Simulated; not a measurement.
Task: All-electron atom: Hs+ in [Rn] 5f14 6d5 7s1 7p1 (not the ground configuration). Calculated with a radial shooting solver on a logarithmic mesh with Libxc functionals: Dirac Kohn-Sham, PBE, spin-unpolarised, spherical densities, finite nucleus; open shells are shared between the two j in proportion to 2j + 1; Fermi nuclear charge, rms radius 5.97 fm (estimated from 0.836 A^(1/3) + 0.57 fm). Some entries of the table are withheld. Estimate them.

orbital      occ.  eigenvalue (eV)  <r^2> (bohr^2)
1s1/2           2        -173484.8       0.0001601
2s1/2           2        -34633.96        0.002289
2p1/2           2              (1)        0.001497
2p3/2           4              (2)        0.002647
3s1/2           2        -9184.914         0.01503
3p1/2           2        -8726.185         0.01319
3p3/2           4        -6608.993         0.01917
3d3/2           4        -5889.158         0.01409
3d5/2           6        -5510.880         0.01562
4s1/2           2        -2570.401         0.06781
4p1/2           2              (3)         0.06607
4p3/2           4              (4)         0.09053
4d3/2           4              (5)         0.08657
4d5/2           6              (6)         0.09368
4f5/2           6        -853.9916         0.08149
4f7/2           8        -825.1532         0.08465
5s1/2           2        -645.1201          0.2669
5p1/2           2              (7)          0.2790
5p3/2           4              (8)          0.3808
5d3/2           4        -242.9587          0.4395
5d5/2           6        -219.2068          0.4776
6s1/2           2        -115.5960           1.178
6p1/2           2         -83.0732           1.383
5f5/2           6         -56.6985          0.7382
6p3/2           4         -52.4318           2.063
5f7/2           8         -52.2057          0.7780
6d3/2           2              (9)           3.978
7s1/2           1         -16.9270           7.425
6d5/2           3             (10)           4.572
7p1/2    0.333333         -10.4787           10.97
7p3/2    0.666667          -7.5055           17.04

Result: 
(1) 2p1/2 eigenvalue (eV): -33685.18
(2) 2p3/2 eigenvalue (eV): -24853.24
(3) 4p1/2 eigenvalue (eV): -2348.946
(4) 4p3/2 eigenvalue (eV): -1754.884
(5) 4d3/2 eigenvalue (eV): -1408.816
(6) 4d5/2 eigenvalue (eV): -1309.201
(7) 5p1/2 eigenvalue (eV): -548.4940
(8) 5p3/2 eigenvalue (eV): -383.9437
(9) 6d3/2 eigenvalue (eV): -17.0813
(10) 6d5/2 eigenvalue (eV): -14.8785

Cost: the run behind this needed 0.2 s of wall time on one thread (processor not recorded).
